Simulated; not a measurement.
Reaction (formal hydrolysis of a C–Cl bond): `ClC[CH2][InH2]` + H₂O → `OC[CH2][InH2]` + HCl

Calculated with an electronic-structure code (gas phase, PBE0-D4/def2-TZVP geometries, no zero-point term in ΔE). CCSD(T)/CBS adds triple-zeta CCSD(T) − MP2 to the extrapolated MP2 energy (def2 sets, frozen cores). This one scheme is used for every species. DFT in def2-TZVPP. B3LYP here is the variant with VWN-RPA as its local correlation; programs differ in this. HSE06 is defined as in plane-wave codes. Elements past krypton have def2 core potentials. For In outer-core shells are correlated without core-valence functions, which leaves a few kJ/mol of doubt a bond. One conformer a species, not always the lowest. Close contacts that the SMILES don't draw, and that count in the energies: In···Cl 2.94 Å in `ClC[CH2][InH2]`; In···O 2.48 Å in `OC[CH2][InH2]`.

| level | ΔE (kJ/mol) | difference from CCSD(T)/CBS |
| --- | --- | --- |
| LDA (SPW92) | 11.7 | -9.5 |
| PBE-D4 | 20.1 | -1.1 |
| revPBE-D4 | 21.7 | 0.5 |
| BLYP-D4 | 18.9 | -2.3 |
| r2SCAN-D4 | 16.7 | -4.5 |
| B97M-V | 12.7 | -8.5 |
| PBE0-D4 | 19.2 | -2.0 |
| B3LYP-D4 | 17.6 | -3.6 |
| r2SCANh-D4 | 17.0 | -4.2 |
| r2SCAN0-D4 | 17.3 | -3.9 |
| HSE06-D4 | 19.6 | -1.6 |
| CAM-B3LYP-D4 | 10.7 | -10.5 |
| ωB97X-V | 12.7 | -8.5 |
| ωB97M-V | 15.1 | -6.1 |
| B2PLYP | 15.5 | -5.7 |
| PBE-QIDH | 17.8 | -3.4 |
| PBE | 18.1 | -3.1 |
| revPBE | 19.8 | -1.4 |
| r2SCAN | 16.4 | -4.8 |
| PBE0 | 17.5 | -3.7 |
| r2SCANh | 16.6 | -4.6 |
| r2SCAN0 | 16.8 | -4.4 |
| HSE06 | 17.9 | -3.3 |
| BHLYP | 12.2 | -9.0 |
| LC-ωPBE | 10.5 | -10.7 |
| RPA@PBE/def2-TZVPP | 10.2 | -11.0 |
| HF/def2-SVP | -4.3 | -25.5 |
| MP2/def2-SVP | -2.1 | -23.3 |
| CCSD/def2-SVP | -6.1 | -27.3 |
| HF/def2-TZVPP | 10.4 | -10.8 |
| MP2/def2-TZVPP | 19.9 | -1.3 |
| SCS-MP2/def2-TZVPP | 16.0 | -5.2 |
| CCSD/def2-TZVPP | 11.6 | -9.6 |
| CCSD(T)/def2-TZVPP | 13.3 | -7.9 |
| HF/def2-QZVPP | 11.3 | -9.9 |
| MP2/def2-QZVPP | 24.7 | 3.5 |
| SCS-MP2/def2-QZVPP | 20.6 | -0.6 |
| HF/CBS(def2) | 11.4 | -9.8 |
| MP2/CBS(def2) | 27.8 | 6.6 |
| CCSD/CBS(def2) | 19.5 | -1.7 |
| CCSD(T)/CBS | 21.2 | 0 |

**Question.** What do rigid-rotor, harmonic-oscillator terms from PBE0-D4/def2-TZVP frequencies (298.15 K, 1 bar) make of the CCSD(T)/CBS value? (An estimate is asked.)

**Answer.** Computed: ΔZPE = -1.9 kJ/mol, ΔH = +18.1 kJ/mol, ΔS = -11 J/(mol·K), ΔG = +21.2 kJ/mol.

Largest T1 diagnostic among the species: 0.013.

Leaving LDA and LC-ωPBE aside and taking each functional with its dispersion term where it has one, the values spread over 11.0 kJ/mol, from CAM-B3LYP-D4 to revPBE-D4. LDA lies −6.5 kJ/mol from PBE without D4. The D4 term adds +3.3 kJ/mol with B3LYP and +1.7 kJ/mol with PBE0; it sums over pairs of atoms, weighted by their polarisabilities, and B3LYP, whose exchange is more repulsive, gets the larger term. At CCSD(T), def2-SVP lies −26.8 kJ/mol from the extrapolated value and def2-TZVPP −7.9 kJ/mol.

CCSD(T)/CBS has its own doubt, a few kJ/mol and more with outer-core shells, so smaller differences from it don't rank the levels.

Wall-clock times of runs on species here (2 to 11 atoms): revPBE-D4/def2-TZVPP single point (4 runs), 0.2 to 2.6 s each on 2 to 4 threads; PBE0-D4/def2-TZVPP single point (4 runs), 0.2 to 3.2 s each on 2 to 4 threads; r2SCAN0-D4/def2-TZVPP single point (4 runs), 0.4 to 6 s each on 2 to 4 threads; LC-wPBE/def2-TZVPP single point (2 runs), 2.5 to 4.3 s each on 4 threads; wB97M-V/def2-TZVPP single point (4 runs), 0.55 to 16 s each on 2 to 4 threads; CCSD(T)/def2-TZVPP single point (4 runs), 0.25 s to 3 min each on 2 to 4 threads. They ran on Arm Neoverse V1 or Arm Neoverse V2 (where recorded). Some hosts were shared with other jobs. The program was a development build.
